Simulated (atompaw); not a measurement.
**Logarithmic derivatives: Zr, PAW (atompaw)**

- Element: zirconium (Zr)
- Generator: atompaw 4.2.0.5
- Type: PAW
- Functional: PBEsol
- Relativity: scalar-relativistic
- Frozen core: [Ar] 3d10
- Valence charge: 12
- Reference configuration: 4s2 4p6 4d2.5 5s1.5 5p0
- Partial waves: 4s (bound): rc 1.35 bohr; 5s (bound): rc 2.60 bohr; 4p (bound): rc 2.20 bohr; 5p (bound, empty): rc 2.60 bohr; 4d (bound): rc 2.60 bohr; 4d channel at 0.9 Ry: rc 2.60 bohr
- Local potential: troulliermartins scheme with l = 3 at 0 Ry, radius 2.25 bohr
- Core correction: smooth core density matched at 1.90 bohr
- Augmentation charge: besselshape compensation charge, radius 2.00 bohr; PAW radius 2.60 bohr; waves and projectors: custom polynom2 7 10 vanderbiltortho

The phase is arctan(r·u′/u) with u = r·R(r), unwrapped; energies in Ry, scanned from -6 to 5 Ry. A pole is an energy at which the radial function vanishes at the test radius. The pseudo phase is shifted by a multiple of π to meet the all-electron one at the reference energy, and phase errors are pseudo minus all-electron; the curves can meet again beyond the range given. Levels narrower than the energy grid can be missing from the lists of poles.

Q: For each channel, where are the poles, and over which energies does the pseudopotential scatter like the atom?

A:

| channel | radius (bohr) | reference energy (Ry) | poles, all-electron | poles, pseudo | unbroken range about the reference energy with phases within 0.05 rad | phase error 1 Ry above the reference energy (rad) |
| --- | --- | --- | --- | --- | --- | --- |
| s | 2.61 | -0.30 | -3.84, 3.26 | -3.85, 1.95 | below 0.4 | -0.074 |
| p | 2.61 | -0.09 | -2.13, 4.51 | -2.13, 2.42 | below 0.6 | -0.158 |
| d | 2.61 | -0.21 | 0.54 | 0.54 | below 2.8 | +0.000 |

Phases in the s channel:

```
E (Ry)  all-electron  pseudo
 -6.00         1.391   1.388
 -5.76         1.385   1.382
 -5.52         1.378   1.375
 -5.28         1.370   1.367
 -5.04         1.360   1.356
 -4.80         1.346   1.342
 -4.56         1.325   1.320
 -4.32         1.280   1.274
 -4.08         1.043   1.032
 -3.84        -1.579  -1.580
 -3.60        -1.713  -1.716
 -3.36        -1.752  -1.756
 -3.12        -1.776  -1.780
 -2.88        -1.796  -1.800
 -2.64        -1.814  -1.819
 -2.40        -1.834  -1.838
 -2.16        -1.855  -1.860
 -1.92        -1.880  -1.885
 -1.68        -1.909  -1.914
 -1.44        -1.945  -1.950
 -1.20        -1.991  -1.995
 -0.96        -2.052  -2.056
 -0.72        -2.138  -2.140
 -0.48        -2.265  -2.265
 -0.24        -2.465  -2.465
  0.00        -2.790  -2.797
  0.24        -3.256  -3.289
  0.48        -3.722  -3.784
  0.72        -4.046  -4.121
  0.96        -4.246  -4.327
  1.20        -4.373  -4.461
  1.44        -4.459  -4.557
  1.68        -4.521  -4.634
  1.92        -4.568  -4.704
  2.16        -4.605  -4.776
  2.40        -4.635  -4.865
  2.64        -4.660  -5.004
  2.88        -4.682  -5.299
  3.12        -4.702  -6.128
  3.36        -4.720  -7.071
  3.60        -4.737  -7.411
  3.84        -4.752  -7.554
  4.08        -4.768  -7.633
  4.32        -4.784  -7.684
  4.56        -4.799  -7.720
  4.80        -4.816  -7.748
```

Run time: the atompaw run behind this took 7.5 s of wall time on one thread (processor not recorded).
